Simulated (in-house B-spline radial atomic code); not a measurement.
**LC-wPBE excitations of No III (No2+)**

Method: LC-wPBE. Computed with a B-spline radial code for spherical atoms: linear response of the closed shell [Rn] 5f14 with the functional's adiabatic kernel; scalar-relativistic (spin-free one-electron X2C), finite nucleus, no spin-orbit coupling, no double excitations, S, P, D and F terms only; shells from n = 4 respond. Only terms of natural parity with L up to 3 were computed.

Spin-orbit coupling is strong here, so these LS terms don't match observed levels.

Command:
```bash
python run_td.py task.json out
```
Settings (radii: box in bohr, nucleus in fm):
```
Z                        102
electrons                100
configuration            [Rn] 5f14
hamiltonian              x2c
method                   lc_wpbe
box_radius               29.48
rms_radius               5.89892
intervals                72
```

Time taken, with all properties: 18 s on 1 thread of Arm Neoverse N1, on a shared host.

The lowest states, in the order of their Tamm-Dancoff energies; the method's threshold (minus the highest occupied level) is 25.564 eV. Labels give the largest channel, * marks a mixed state, and oscillator strengths are full-response dipole values. Semilocal kernels can invert the small singlet-triplet splittings of Rydberg terms. Energies in eV:

```csv
state,full response,Tamm-Dancoff,oscillator strength
5f → 7s 3F,5.011,5.022,-
5f → 7s 1F,5.168,5.173,-
5f → 6d 3P,7.140,7.234,-
5f → 6d 3F,7.537,7.576,-
5f → 6d 1F,8.050,8.059,-
5f → 6d 1P,9.147,9.542,0.269
5f → 7p 3D,11.128,11.132,-
5f → 7p 1D,11.335,11.346,-
5f → 8s 3F,15.472,15.474,-
5f → 8s 1F,15.514,15.515,-
5f → 7d 3P,16.622,16.634,-
5f → 7d 3F,16.728,16.734,-
5f → 7d 1F,16.821,16.823,-
5f → 7d 1P,16.971,17.031,0.00335
5f → 8p 3D,?,?,-
5f → 8p 1D,?,?,-
```

(1) Where does 5f → 8p 1D lie?

(2) Where does 5f → 8p 3D lie?

(3) How large is the singlet-triplet splitting of 5f → 7s (F terms) in Tamm-Dancoff?

(4) What polarisabilities and dispersion coefficient does the method give?

Results:

(1) At 17.771 eV in full response, 17.774 eV in Tamm-Dancoff.

(2) At 17.698 eV in full response, 17.700 eV in Tamm-Dancoff.

(3) 0.151 eV, from the unrounded values.

(4) Dipole 8.645 bohr³, quadrupole 20.95 bohr⁵, C6 60.99 hartree·bohr⁶ for two such species.
